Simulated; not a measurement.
Question: The mean radii <r> (bohr) of the occupied orbitals of an atom or ion are listed with their occupations. Method: scalar-relativistic Kohn-Sham, exchange-only LDA, spin-polarised, spherical densities, point nucleus; computed with a radial shooting solver on a logarithmic mesh with Libxc functionals.

| orbital | occ. | <r> |
|---|---|---|
| 1s up | 1 | 0.01138 |
| 1s down | 1 | 0.01138 |
| 2s up | 1 | 0.04778 |
| 2s down | 1 | 0.04778 |
| 2p up | 3 | 0.04635 |
| 2p down | 3 | 0.04635 |
| 3s up | 1 | 0.1239 |
| 3s down | 1 | 0.1239 |
| 3p up | 3 | 0.1312 |
| 3p down | 3 | 0.1312 |
| 3d up | 5 | 0.1202 |
| 3d down | 5 | 0.1202 |
| 4s up | 1 | 0.2655 |
| 4s down | 1 | 0.2655 |
| 4p up | 3 | 0.2919 |
| 4p down | 3 | 0.2919 |
| 4d up | 5 | 0.3014 |
| 4d down | 5 | 0.3014 |
| 4f up | 7 | 0.2898 |
| 4f down | 7 | 0.2898 |
| 5s up | 1 | 0.5339 |
| 5s down | 1 | 0.5339 |
| 5p up | 3 | 0.6102 |
| 5p down | 3 | 0.6102 |
| 5d up | 5 | 0.7021 |
| 5d down | 5 | 0.7021 |
| 6s up | 1 | 1.170 |
| 6s down | 1 | 1.170 |
| 6p up | 3 | 1.508 |
| 6p down | 3 | 1.506 |
| 5f up | 7 | 0.9940 |
| 5f down | 7 | 0.9932 |
| 7s up | 1 | 3.371 |
| 7s down | 1 | 3.271 |
| 7p up | 1 | 5.456 |

Name the element and its charge. Open shells, if any, are filled with parallel spins first.

Answer: Z = 103, lawrencium, charge 0: Lr in [Rn] 5f14 7s2 7p1. The 1s radius gives Z: for a bare nucleus <r> = (2 gamma + 1)/(2Z) with gamma = sqrt(1 - (Z/c)^2), 0.01126 bohr for Z = 103, and screening makes it slightly larger (0.01138 here). The occupations add up to 103, and the charge is Z minus that.

Timing: the calculation behind this took 3.9 s (wall time) on one thread (processor not recorded).
